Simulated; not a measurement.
The numbers below are computed, except where a source is named.
Pm22+, 39 electrons, occupied as [Ar] 3d10 4s1 4p6 4d3 5p1 (not the ground configuration).

Code: a radial shooting solver on a logarithmic mesh with Libxc functionals. Model: scalar-relativistic Kohn-Sham, exchange-only PBE, spin-polarised, spherical densities, finite nucleus; open shells are filled with parallel spins first (spin-orbit coupling, left out, can overturn this in heavy ions); Fermi nuclear charge, rms radius 4.962 fm.

Energy parts (hartree):
total: -9795.0621
kinetic: 10462.6473
electron-nucleus: -22870.5758
Hartree: 2814.9139
exchange: -202.0475

Orbitals (lengths in bohr, moments of r in powers of bohr; <r^-3> diverges for s and p1/2; r(90%) holds 90 % of the orbital's charge):
| orbital | occ. | eigenvalue (hartree) | r(90%) | <r^-3> | <1/r> |
|---|---|---|---|---|---|
| 1s up | 1 | -1678.737 | 0.0419 | - | 67.42 |
| 1s down | 1 | -1678.703 | 0.0419 | - | 67.42 |
| 2s up | 1 | -293.2730 | 0.153 | - | 15.60 |
| 2s down | 1 | -293.1683 | 0.153 | - | 15.60 |
| 2p up | 3 | -264.5406 | 0.142 | 9583 | 14.67 |
| 2p down | 3 | -264.4509 | 0.142 | 9586 | 14.67 |
| 3s up | 1 | -82.10898 | 0.379 | - | 5.733 |
| 3s down | 1 | -82.03466 | 0.379 | - | 5.735 |
| 3p up | 3 | -73.08625 | 0.384 | 1998 | 5.417 |
| 3p down | 3 | -73.00473 | 0.383 | 1999 | 5.419 |
| 3d up | 5 | -60.85071 | 0.364 | 273.3 | 5.146 |
| 3d down | 5 | -60.74688 | 0.363 | 273.3 | 5.148 |
| 4s up | 1 | -32.82900 | 0.782 | - | 2.599 |
| 4s down | 0 | -32.43755 | 0.783 | - | 2.598 |
| 4p up | 3 | -29.60826 | 0.815 | 543.7 | 2.448 |
| 4p down | 3 | -29.22125 | 0.817 | 542.5 | 2.446 |
| 4d up | 3 | -25.11069 | 0.852 | 69.45 | 2.266 |
| 4d down | 0 | -24.73276 | 0.855 | 69.41 | 2.263 |
| 4f up | 0 | -20.26892 | 0.862 | 14.10 | 2.016 |
| 4f down | 0 | -19.93257 | 0.863 | 14.28 | 2.022 |
| 5s up | 0 | -17.25424 | 1.38 | - | 1.418 |
| 5s down | 0 | -17.01958 | 1.39 | - | 1.415 |
| 5p up | 1 | -15.89747 | 1.45 | 205.2 | 1.344 |
| 5p down | 0 | -15.66703 | 1.45 | 205.0 | 1.342 |

The highest occupied level is 5p up at -432.59 eV. The configuration is held as typed, so some empty levels lie below it. Summed over all electrons, <r^2> = 6.252 bohr^2, which gives a Langevin (diamagnetic) susceptibility term of -4.95 x 10^-6 cm^3/mol. Spin moment in Bohr magnetons: 5.

Timing: the run behind this needed 0.23 s of wall time on one thread (processor not recorded).
